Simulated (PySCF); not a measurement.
The PySCF input:
```python
from pyscf import gto, scf, dft

mol = gto.Mole()
mol.atom = '''
    C    -0.98790887    0.71868394   -0.17988334
    C     0.34059255    1.13588000   -0.13658648
    C     1.21963298   -0.02978501    0.09899907
    C     0.25863393   -1.15051388    0.18522641
    C    -1.03765990   -0.66921693    0.01546550
    H    -1.84043208    1.35716711   -0.33774019
    H     0.69208927    2.14820718   -0.25459189
    H     1.82671568    0.07629131    1.00725328
    H     1.95930614   -0.16875085   -0.69993736
    H     0.53700300   -2.17822320    0.35435878
    H    -1.93442621   -1.26498019    0.03133043
'''
mol.basis = 'sto-3g'
mol.charge = 1
mol.spin = 1
mol.verbose = 4
mol.symmetry = True
mol.build()

mf = dft.UKS(mol)
mf.xc = 'tpss'
mf.kernel()
mf.analyze()
```

Task: Estimate the number of basis functions that PySCF with TPSS/STO-3G returns for this input.

Result: 31

Task: Estimate the total energy that TPSS/STO-3G returns for this input.

Result: -191.5603 Eh

Task: What is the computed nuclear repulsion energy (TPSS/STO-3G)?

Result: 157.0587 Eh

Task: Estimate the <S^2> that TPSS/STO-3G returns for this input.

Result: 0.761

These values belong to the state on which the SCF converged, which isn't shown to be the lowest.
